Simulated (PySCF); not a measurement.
The aim was a calculation of HCu, charge -1, doublet, geometry from GFN2-xTB (such geometries of metal compounds can be far from the true shape) (the multiplicity is a formal guess) with B3LYP/cc-pVDZ, IEF-PCM(water) (PySCF).

Input for PySCF:
```python
from pyscf import gto, scf, dft, solvent

mol = gto.Mole()
mol.atom = '''
    Cu   -0.000000   -0.000000   -0.052141
    H     0.000000    0.000000    1.512090
'''
mol.basis = 'cc-pvdz'
mol.charge = -1
mol.spin = 1
mol.verbose = 3
mol.build()

mf = dft.UKS(mol)
mf.xc = 'b3lyp'
mf = mf.PCM()
mf.with_solvent.method = 'IEFPCM-SMD'
mf.with_solvent.eps = 78.3553
mf.kernel()
```

It wrote (shortened):

```
WARN: PCM is an experimental feature. It is still in testing.
Features and APIs may be changed in the future.

Traceback (most recent call last):
  File "input.py", line 19, in <module>
  File "<string>", line 2, in kernel
  File "site-packages/pyscf/scf/hf.py", line 2099, in scf
  File "site-packages/pyscf/scf/hf.py", line 132, in kernel
  File "site-packages/pyscf/solvent/_attach_solvent.py", line 88, in get_veff
  File "site-packages/pyscf/solvent/ddcosmo.py", line 764, in kernel
  File "site-packages/pyscf/solvent/pcm.py", line 470, in _get_vind
  File "site-packages/pyscf/solvent/pcm.py", line 445, in build
RuntimeError: Unknown implicit solvent model: IEFPCM-SMD
```

Problem. Find the mistake and give the fix.

Solution. The model's name is misspelt. The run stops with an error: `RuntimeError: Unknown implicit solvent model: IEFPCM-SMD`. Mend: 'IEF-PCM'.
```diff
 mf = mf.PCM()
-mf.with_solvent.method = 'IEFPCM-SMD'
+mf.with_solvent.method = 'IEF-PCM'
 mf.with_solvent.eps = 78.3553
```
The mended run converges to -1641.27439 Eh.
